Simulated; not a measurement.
Values are calculated unless marked as measured or tabulated.
Charge is removed step by step from the 5d level of the francium ion Fr2+, starting from [Hg] 6p5. Level of theory: scalar-relativistic Kohn-Sham, r2SCAN, spin-unpolarised, spherical densities, finite nucleus; meta-GGA in the generalised Kohn-Sham scheme; Fermi nuclear charge, rms radius 5.6951 fm (a radial shooting solver on a logarithmic mesh with Libxc functionals).

removed (e)  E - E(0) (eV)  eigenvalue (eV)  E minus straight line (eV)
0                    0.000          -74.979                       0.000
0.25                19.251          -79.131                      -1.584
0.5                 39.547          -83.349                      -2.123
0.75                60.905          -87.630                      -1.600
1                   83.340          -91.970                       0.000

Removing the whole electron costs 83.340 eV by Delta-SCF, against 74.979 eV from minus the eigenvalue at the starting occupation. Slater's transition state (half an electron removed) gives 83.349 eV. Integrating minus the eigenvalue over the occupation (Janak's theorem) gives 83.391 eV. In this scalar-relativistic scheme the density is built from large components alone, so the theorem holds only approximately. The mean slope of the eigenvalue, de/dn, is 17.0 eV per electron.

Cost: 5 timed runs behind this took 0.13 to 0.15 s of wall time each (median 0.14 s), on one thread (processor not recorded).
